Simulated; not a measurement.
Species: Ti3+. Configuration: [Ar] 4d1 (not the ground configuration). Calculated with a radial shooting solver on a logarithmic mesh with Libxc functionals: Dirac Kohn-Sham, OLYP, spin-unpolarised, spherical densities, point nucleus; open shells fill j = l - 1/2 first.

Radial electron density D(r) = 4 pi r^2 rho(r):

r (bohr)  D(r) (e/bohr)
0.003006         0.7672
0.003946          1.259
0.005179          2.041
0.006744          3.208
0.008852          5.003
0.01162           7.580
0.01525           11.06
0.02002           15.37
0.02628           20.03
0.03421           23.97
0.04491           26.12
0.05895           25.36
0.07737           22.33
0.1016            19.78
0.1333            20.94
0.1736            25.37
0.2278            28.16
0.2991            23.76
0.3925            14.21
0.5152            7.981
0.6763            8.488
0.8877            9.708
1.156             7.005
1.517             2.783
1.991            0.6742
2.614            0.3227
3.431            0.3673
4.504            0.2097
5.864           0.05764
7.697          0.005639
10.1          0.0001342

D(r) has 4 maxima, at r = 0.0483, 0.226, 0.853, 3.30 bohr, and minima at 0.109, 0.567, 2.57 bohr, inside which lie 2.15, 10.37, 18.17 electrons.

Timing: the run behind this took 0.07 s (wall time) on one thread (processor not recorded).
